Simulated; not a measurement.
The numbers below are computed, except where a source is named.
All-electron atom: neutral tennessine in [Rn] 5f14 6d10 7s1 7p6 (a chosen configuration; the ground configuration is not known).

Level of theory: Dirac Kohn-Sham, LDA (Slater exchange, Perdew-Wang correlation), spin-unpolarised, spherical densities, finite nucleus; Fermi nuclear charge, rms radius 6.13 fm (estimated from 0.836 A^(1/3) + 0.57 fm) (a radial shooting solver on a logarithmic mesh with Libxc functionals).

Energy parts (eV):
part                       energy
total                 -1455802.80
kinetic                2196086.89
electron-nucleus      -4140673.63
Hartree                 509041.76
exchange-correlation    -20257.82

Orbitals (lengths in bohr, moments of r in powers of bohr; <r^-3> diverges for s and p1/2):
orbital  occ.  eigenvalue (eV)   <1/r>  <r^-3>
1s1/2       2        -216047.7   209.3       -
2s1/2       2        -44911.08   57.15       -
2p1/2       2        -44014.97   58.81       -
2p3/2       4        -30004.90   30.31   88040
3s1/2       2        -12170.87   19.70       -
3p1/2       2        -11680.96   19.99       -
3p3/2       4        -8266.816   12.43   24470
3d3/2       4        -7446.600   12.33    4450
3d5/2       6        -6898.974   11.32    2836
4s1/2       2        -3565.012   8.306       -
4p1/2       2        -3313.238   8.304       -
4p3/2       4        -2325.630   5.741    7323
4d3/2       4        -1922.617   5.577    1315
4d5/2       6        -1771.668   5.215   804.7
4f5/2       6        -1244.396   5.010   222.2
4f7/2       8        -1199.320   4.876   199.2
5s1/2       2        -976.7505   3.847       -
5p1/2       2        -859.4980   3.769       -
5p3/2       4        -566.0916   2.775    2171
5d3/2       4        -392.5343   2.579   358.1
5d5/2       6        -352.5081   2.428   214.2
6s1/2       2        -205.4460   1.751       -
6p1/2       2        -159.8696   1.651       -
5f5/2       6        -144.6230   2.093   46.62
5f7/2       8        -135.4557   2.038   41.12
6p3/2       4         -91.1451   1.232   481.7
6d3/2       4         -36.0960   1.005   58.73
6d5/2       6         -29.7357  0.9359   33.37
7s1/2       1         -25.4620  0.7055       -
7p1/2       2         -13.8166  0.6016       -
7p3/2       4          -5.5722  0.4146   47.74

The highest occupied level is 7p3/2 at -5.572 eV. Summed over all electrons, <r^2> = 100.1 bohr^2, which gives a Langevin (diamagnetic) susceptibility term of -79.3 x 10^-6 cm^3/mol. The density falls to 0.001 e/bohr^3 at r = 4.93 bohr.

Timing: the run behind this needed 0.23 s of wall time on one thread (processor not recorded).
